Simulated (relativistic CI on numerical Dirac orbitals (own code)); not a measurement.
# Ne⁴⁺ to Og⁴⁺: a trend down a group

Calculated at this level of theory: Dirac-Coulomb-Breit CI, KLI orbitals optimised for each configuration, model QED (radiative potential, 1s self-energy scaled to tabulated hydrogen-like ionisation energies), unscaled Slater integrals (own radial code, finite nucleus).

Each species is treated in one configuration, given outside its closed core. Radial values are for the open shell of highest l, unscaled and averaged over j; ζ includes the Breit term. Labels give the leading LS character, summed over repeated terms.

```tsv
Ion	Configuration	Its lowest level	LS weight (%)	ζ (cm⁻¹)	⟨r⟩ (bohr)	⟨r²⟩ (bohr²)	g_J	g√(J(J+1))
Ne⁴⁺	2p2	3P_0	100	777.8	0.7057	0.6124		0.00
Ar⁴⁺	3p2	3P_0	100	1348	1.344	2.087		0.00
Kr⁴⁺	4p2	3P_0	98	4930	1.614	2.952		0.00
Xe⁴⁺	5p2	3P_0	92	9569	1.96	4.305		0.00
Rn⁴⁺	6p2	3P_0	80	28010	2.101	4.927		0.00
Og⁴⁺	7p2	?	?	?	?	?	?	?
```

Question: Fill in the row of Og⁴⁺.

Answer: Its lowest level 3P_0; LS weight (%) 71; ζ (cm⁻¹) 74120; ⟨r⟩ (bohr) 2.25; ⟨r²⟩ (bohr²) 5.674; g√(J(J+1)) 0.00.

Run times: 6 timed runs behind this took 0.05 to 0.21 s of wall time each (median 0.09 s), on one thread (processor not recorded).
